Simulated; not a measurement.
Reactions of AlH₃O (`[OH][AlH2]`).

Gas-phase electronic energies from the program, PBE0-D4/def2-TZVP geometries. CCSD(T)/CBS adds triple-zeta CCSD(T) − MP2 to the extrapolated MP2 energy (def2 sets, frozen cores). Small cases extrapolate CCSD(T) itself. DFT in def2-TZVPP. B3LYP here is the variant with VWN-RPA as its local correlation; programs differ in this. For Ge outer-core shells are correlated without core-valence functions, which leaves a few kJ/mol of doubt a bond. Scalar relativity is left out up to krypton. Each species was taken in one conformer, which may not be the lowest.

| reaction | B3LYP-D4 (kcal/mol) | HF/CBS(def2) (kcal/mol) | CCSD(T)/CBS(def2) (kcal/mol) |
| --- | --- | --- | --- |
| `[OH][AlH2]` + `BOCO[SiH3]` → `[OH][AlH][CH2]O[SiH3]` + `BO` | -7.3 | -0.8 | -8.8 |
| `[OH][AlH2]` + `O[Si]1(F)C[SiH2]1` → `F[Si]1([AlH2])C[SiH2]1` + `OO` | 121.4 | 141.4 | 125.7 |
| `[OH][AlH2]` + `CCC(CC)C(C)C` → `C[CH](C)[AlH][OH]` + `CCCCC` | -6.3 | -8.8 | -3.9 |
| `[OH][AlH2]` + H₂S → `[AlH2][SH]` + H₂O | 5.6 | 6.5 | 4.2 |
| `[OH][AlH2]` + `CN/C=C/C=O` → `O=[CH][AlH][OH]` + `C=CNC` | 14.4 | 13.1 | 11.6 |
| `[OH][AlH2]` + `OC[NH][GeH3]` → `OC[NH][AlH2]` + `[OH][GeH3]` | 4.4 | 3.9 | 5.3 |
| `[OH][AlH2]` + `NC[SiH3]` → `NC[SiH2][AlH2]` + H₂O | 34.9 | 38.7 | 33.7 |
| `[OH][AlH2]` + `BC(=C)SC` → `[BH2][AlH][OH]` + `C=CSC` | 14.2 | 11.5 | 13.6 |

Largest T1 diagnostic: 0.015, for `O=[CH][AlH][OH]`.

Extrapolated directly: `[OH][AlH2]` + H₂S → `[AlH2][SH]` + H₂O.

Wall-clock times of runs on species here (3 to 26 atoms): PBE0-D4/def2-TZVPP single point (24 runs), 0.2 to 5.5 s each on 2 to 6 threads, plus one NVIDIA H100 GPU for 2 of the runs; CCSD(T)/def2-TZVPP single point (24 runs), 0.3 s to 6.9 min each on 2 to 6 threads, plus one NVIDIA H100 GPU for 2 of the runs. They ran on various AMD EPYC, Arm Neoverse and Intel Xeon processors (where recorded). Some hosts and some GPUs were shared, and the program was a development build.
